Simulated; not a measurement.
Consider the cleavage of the Si–Si bond: `OB[SiH2][SiH2]F` + `O=CO` → `O=CO[SiH2]F` + `OB[SiH3]`.

Program: an electronic-structure code. Geometries: PBE0-D4/def2-TZVP. ΔE: electronic, gas phase. CCSD(T)/CBS adds triple-zeta CCSD(T) − MP2 to the extrapolated MP2 energy (def2 sets, frozen cores). This one scheme is used for every species. DFT in def2-TZVPP. Each species was taken in one conformer, which may not be the lowest.

Is it downhill or uphill in electronic energy at CCSD(T)/CBS, and by how much? (Best estimate.)

Computed: Downhill: ΔE = -0.95 eV.

What do these levels give: PBE-D4, PBE0-D4, B2PLYP, MP2/def2-TZVPP, SCS-MP2/def2-QZVPP, MP2/CBS(def2)? (An estimate is asked.)

Computed: PBE-D4 -0.62, PBE0-D4 -0.72, B2PLYP -0.98, MP2/def2-TZVPP -1.03, SCS-MP2/def2-QZVPP -1.08, MP2/CBS(def2) -1.02 eV.

Largest T1 diagnostic among the species: 0.016.

From PBE to PBE0 (25 % exact exchange), in def2-TZVPP and without D4, ΔE moves by −0.10 eV. In def2-TZVPP, CCSD(T) changes the Hartree–Fock value by +0.28 eV (the triples alone add +0.04 eV) and MP2 changes it by +0.21 eV.

Wall times of runs on species here (5 to 11 atoms): PBE-D4/def2-TZVPP single point (4 runs), 1.4 to 2.4 s each on 2 to 4 threads; CCSD(T)/def2-QZVPP single point, 8 min on 2 threads. They ran on various AMD EPYC and Arm Neoverse processors. The hosts were shared, and the program was a development build.
